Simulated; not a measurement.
Input (CCSD(T)/def2-TZVPPD): A basis named .json is the Basis Set Exchange file of that set.

Input:
```yaml
crystal:
  periodic: [false, false, false]
  atoms:
    - {symbol: C, position_ang: [0.00000000, 0.00000000, 0.00000000]}
basis:
  gaussian:
    orbitals: def2-TZVPPD.json
total_charge: 1
magnetization: {spin_polarized: true, initial_magnetization: 1}
correlation: {method: ccsd_t, electrons: outside_noble_gas}
scf: {lower_state_search: full}
```

Output:

```
Functional definition: HF
integrals: 0.01 GiB planned
223 factors; integrals over basis functions are off by at most 1.3e-4 eV
mean field: 0.05 GiB planned
mean field evaluation 1: about -1014.5923 eV, gradient 6.0e0 eV
mean field evaluation 2: about -1014.5925 eV, gradient 6.0e0 eV
mean field evaluation 4: about -1014.8631 eV, gradient 2.1e-1 eV
mean field evaluation 8: about -1014.8636 eV, gradient 6.3e-4 eV
mean field evaluation 16: about -1014.8636 eV, gradient 7.4e-3 eV
mean field evaluation 32: about -1014.8636 eV, gradient 5.1e-6 eV
mean field evaluation 64: about -1012.5725 eV, gradient 1.4e1 eV
mean field evaluation 96: about -1006.9195 eV, gradient 1.7e-4 eV
mean field -1014.86355825 eV, -37.2955478666 hartree, gradient 1.5e-6 eV, S^2 0.756599; 9 other end points of the search recorded, 0 dependent functions left out
1 core orbitals not correlated
reference -1014.86355825 eV, -37.2955478666 hartree; 2, 1 occupied and 34, 35 virtual orbitals, 223 factors
second order -1.36101955 eV of doubles, -0.00000000 eV of singles
coupled cluster: 0.06 GiB planned
cycle   1  -1.73123195 eV  change   -3.7e-1 eV  update   5.5e-2
cycle   2  -2.00125588 eV  change   -2.7e-1 eV  update   2.7e-2
cycle   3  -2.01032685 eV  change   -9.1e-3 eV  update   4.0e-3
cycle   4  -2.01305950 eV  change   -2.7e-3 eV  update   6.9e-4
cycle   5  -2.01199185 eV  change    1.1e-3 eV  update   1.3e-4
cycle   6  -2.01236991 eV  change   -3.8e-4 eV  update   3.7e-5
cycle   7  -2.01228302 eV  change    8.7e-5 eV  update   8.8e-6
cycle   8  -2.01229296 eV  change   -9.9e-6 eV  update   1.6e-6
cycle   9  -2.01229426 eV  change   -1.3e-6 eV  update   3.0e-7
perturbative correction -0.03101381 eV, -0.0011397365 hartree
Total energy: -1016.90686633 eV, -37.3706380533 hartree
```
